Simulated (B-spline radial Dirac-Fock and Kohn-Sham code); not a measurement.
**X-ray scattering factor of Cm⁶⁴⁺**

System: curium as Cm⁶⁴⁺, [Ar] 3d10 4s2 4p2.

The run's input, task.json:

```json
{"items": [{
  "Z": 96,
  "q": 64,
  "cfg": [[1, 0, 2], [2, 0, 2], [2, 1, 6], [3, 0, 2], [3, 1, 6], [3, 2, 10], [4, 0, 2], [4, 1, 2]],
  "A": 247,
  "rrms": 5.8153,
  "do": ["scatter"],
  "s": [0.0, 0.05, 0.1, 0.15, 0.2, 0.25, 0.3, 0.35, 0.4, 0.45, 0.5, 0.6, 0.7, 0.8, 0.9, 1.0, 1.1, 1.2, 1.4, 1.6, 1.8, 2.0, 2.5, 3.0, 3.5, 4.0, 5.0, 6.0],
  "pz": [0, 0.1, 0.2, 0.3, 0.4, 0.5, 0.6, 0.8, 1.0, 1.2, 1.4, 1.6, 1.8, 2.0, 2.5, 3.0, 4.0, 5.0, 7.0, 10.0, 15.0, 20.0, 30.0, 40.0, 60.0, 100.0],
  "hv_scatter": [1000, 5000, 8047.8, 17479.3, 20000, 50000, 100000, 500000]
}]}
```

Run with: `python xray_run.py task.json out`

Model: Dirac-Fock orbitals of the configuration average with a finite nucleus. Program: a radial finite-basis atomic code. f₀ is the Fourier transform of the spherical electron density, S the Waller-Hartree incoherent function, and s = sin θ/λ.

```
s (Å⁻¹)      f₀       S
      0  32.000   0.000
   0.05  31.986   0.014
    0.1  31.946   0.058
   0.15  31.879   0.130
    0.2  31.785   0.229
   0.25  31.665   0.356
    0.3  31.520   0.508
   0.35  31.350   0.685
    0.4  31.156   0.884
   0.45  30.939   1.105
    0.5  30.700   1.345
    0.6  30.160   1.876
    0.7  29.545   2.462
    0.8  28.866   3.088
    0.9  28.133   3.740
      1  27.356   4.405
    1.1  26.547   5.074
    1.2  25.716   5.738
    1.4  24.022   7.031
    1.6  22.339   8.258
    1.8  20.714   9.416
      2  19.176  10.508
    2.5  15.791  12.985
      3  13.037  15.140
    3.5  10.814  17.021
      4   9.047  18.683
      5   6.688  21.485
      6   5.457  23.652
```

f₀ starts at the number of electrons, 32, and has fallen to half at s ≈ 2.47 Å⁻¹. The sum of ⟨r²⟩ over the electrons is 0.7341 bohr².

Values without a named source are computed, but for edge energies of neutral atoms, which are taken from tables.
